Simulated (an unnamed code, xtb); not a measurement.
## Relative energy of two structures of CH3CuOSn

Structure I: a singlet given by its coordinates. Structure II: `C[O][Sn][Cu]`, a singlet. Both are isolated molecules in the gas phase, relaxed with r2SCAN-D4/def2-SVP; the shapes shown needn't be the lowest conformers.

I (Å):

```xyz
7

C     1.2131    0.2812    0.8579
Cu   -0.0241   -0.3719    2.1883
O    -1.2600   -1.3855    0.9619
Sn   -0.6639    0.3573   -0.2111
H     1.8034    1.2112    0.8406
H     1.8797   -0.6009    0.7665
H    -2.2077   -1.5796    0.9299
```

Close contacts (Å): C1–Cu2 1.93, C1–Sn4 2.16, Cu2–O3 2.01, Cu2–Sn4 2.59, O3–Sn4 2.18, C1–H5 1.10, C1–H6 1.11, O3–H7 0.97.

II (Å):

```xyz
7

C     0.1574   -1.3198    1.5037
Cu    4.1080    0.0887   -0.6133
O     1.3544   -1.0504    0.8292
Sn    2.1614    0.8031    0.7102
H    -0.3111   -0.4244    1.9662
H    -0.5851   -1.7615    0.8110
H     0.3263   -2.0592    2.3104
```

Energies in hartree; the thermal terms are from r2SCAN-D4/def2-SVP harmonic frequencies (ideal gas, rigid rotor, one conformer each, 298.15 K, 1 atm) and include the zero-point energy:

```
                               I            II
E, CCSD(T)/def2-SVP  −1967.257678  −1967.258418
    E, MP2/def2-SVP  −1967.248260  −1967.236138
  E, MP2/def2-TZVPP  −1968.410103  −1968.395937
  zero-point energy      0.036896      0.041273
       H(298 K) − E      0.044122      0.048565
       G(298 K) − E      0.005319      0.008150
```

Q: Correct the CCSD(T) difference for the basis set by the MP2 change, then work out ΔE, ΔE₀, ΔH and ΔG for I → II in kcal/mol (1 Eh = 627.51 kcal/mol) and the equilibrium ratio [II]/[I].

A: 1. Differences II − I: CCSD(T) −0.000740, MP2 in the small set +0.012122, MP2 in the large set +0.014166 Eh.
2. ΔE = −0.000740 + (+0.014166 − (+0.012122)) = +0.001304 Eh = +0.82 kcal/mol.
3. ΔE₀ = ΔE + ΔZPE = +0.001304 + (+0.004377) Eh = +3.56 kcal/mol.
4. ΔH = ΔE + (+0.004443) Eh = +3.61 kcal/mol.
5. ΔG = ΔE + (+0.002831) Eh = +2.59 kcal/mol, so ΔS = (ΔH − ΔG)/T = +14.2 J/(mol K).
6. kT = 0.9442 mEh, so K = [II]/[I] = exp(−ΔG/kT) = exp(−4.38) ≈ 0.013.

The sums favour I, but ΔE leans on the basis-set step (CCSD(T) alone has the other sign or is under 1 kcal/mol), so the order isn't settled. An error of 1 kcal/mol in ΔG would change K by a factor of 5.4. Large T1 diagnostics make the coupled-cluster value less sure. Mirror images and further conformers aren't counted.

Other levels gave ΔE = +3.1 (r2SCAN-D4/def2-SVP); −13.0 (HF/def2-SVP); +7.6 (MP2/def2-SVP); −0.5 (CCSD(T)/def2-SVP) kcal/mol. The correlated steps freeze 11 core orbitals; the filled d shell of Sn is correlated; the last core shell of Cu is correlated, in a basis made for valence electrons. Atoms past krypton carry core potentials in the def2 sets, without spin–orbit terms. Programs: unnamed code.
